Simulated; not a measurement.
`O[SiH2][O][AlH2]` and `O[SiH2]O[SiH2]S` differ in one atom or group.

PBE0-D4/def2-TZVP geometries, multiplicity 1. Each molecule was computed in one conformer, which needn't be the lowest.

| property | `O[SiH2][O][AlH2]` |
| --- | --- |
| HOMO energy (PBE/def2-TZVPP) / eV | -6.97 |
| HOMO energy (PBE0/def2-TZVPP) / eV | -8.32 |
| HOMO–LUMO gap (B3LYP/def2-TZVPP) / eV | 6.73 |
| HOMO–LUMO gap (PBE/def2-TZVPP) / eV | 5.01 |
| ideal-gas entropy at 298 K and 1 bar (rigid rotor, harmonic PBE0-D4/def2-TZVP) / J/(mol·K) | 361 |
| LUMO energy (PBE0/def2-TZVPP) / eV | -1.18 |

Q: What does the change do to each property? (An estimate is asked.)

A: Computed: 
| property | `O[SiH2]O[SiH2]S` | shift |
| --- | --- | --- |
| HOMO energy (PBE/def2-TZVPP) / eV | -6.77 | 0.20 |
| HOMO energy (PBE0/def2-TZVPP) / eV | -8.01 | 0.31 |
| HOMO–LUMO gap (B3LYP/def2-TZVPP) / eV | 7.51 | 0.78 |
| HOMO–LUMO gap (PBE/def2-TZVPP) / eV | 5.90 | 0.89 |
| ideal-gas entropy at 298 K and 1 bar (rigid rotor, harmonic PBE0-D4/def2-TZVP) / J/(mol·K) | 383 | 22 |
| LUMO energy (PBE0/def2-TZVPP) / eV | 0.05 | 1.23 |

With PBE0 the HOMO rises by 0.31 eV and the LUMO rises by 1.23 eV, so the gap widens by about 0.92 eV. PBE moves the HOMO by 0.20 eV and ωB97M-V by 0.35 eV. The zero-point energy changes by 38.5 kJ/mol with +6 modes. Modes under 60 cm⁻¹, often nearly free rotors, make the harmonic entropy too high.

B3LYP here is the variant with VWN-RPA as its local correlation; programs differ in this.

Wall-clock times of runs on species here (9 to 11 atoms): PBE0-D4/def2-TZVPP single point (2 runs), 3.4 to 3.5 s each; B97M-V/def2-TZVPP single point (2 runs), 11 to 12 s each; PBE0-D4/def2-TZVP relaxation (2 runs), 44 to 75 s each; PBE0-D4/def2-TZVP vibrational analysis (2 runs), 2.1 to 5.7 min each. They ran on 2 to 4 threads of Arm Neoverse V1 or Intel Xeon Platinum 8375C (where recorded). Some hosts were shared, and the program was a development build.
